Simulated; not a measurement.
Computed with an electronic-structure code on PBE0-D4/def2-TZVP structures; ΔE is electronic, products minus reactants. CBS: MP2 limit from def2 TZ/QZ plus the TZ coupled-cluster correction, frozen cores. DFT in def2-TZVPP. One conformer a species, not always the lowest.

`C=C[SiH]1CN1` → `C=C=C(N)[SiH3]`  (isomerisation)

**Question.** Is it downhill or uphill in electronic energy at CCSD(T)/CBS, and by how much? (Best estimate.)

**Answer.** Computed: Uphill: ΔE = +0.52 eV.

**Question.** What do these levels give: ωB97X-V, ωB97M-V, B2PLYP, CCSD/def2-TZVPP, MP2/def2-QZVPP, SCS-MP2/def2-QZVPP? (Best estimate.)

**Answer.** The calculation gave: ωB97X-V 0.52, ωB97M-V 0.51, B2PLYP 0.40, CCSD/def2-TZVPP 0.49, MP2/def2-QZVPP 0.58, SCS-MP2/def2-QZVPP 0.52 eV.

Largest T1 diagnostic among the species: 0.013.

In def2-TZVPP, CCSD(T) changes the Hartree–Fock value by +0.17 eV (the triples alone add −0.00 eV) and MP2 changes it by +0.24 eV. From PBE to PBE0 (25 % exact exchange), in def2-TZVPP and without D4, ΔE moves by +0.08 eV.

Wall times of runs on species here (12 atoms): PBE0-D4/def2-TZVPP single point (2 runs), 1.1 to 2.3 s each; CCSD(T)/def2-TZVPP single point (2 runs), 39 to 87 s each. They ran on 4 threads of AMD EPYC 9R45 or Intel Xeon Platinum 8488C. The hosts were shared, so the times are rough. The program was a development build.
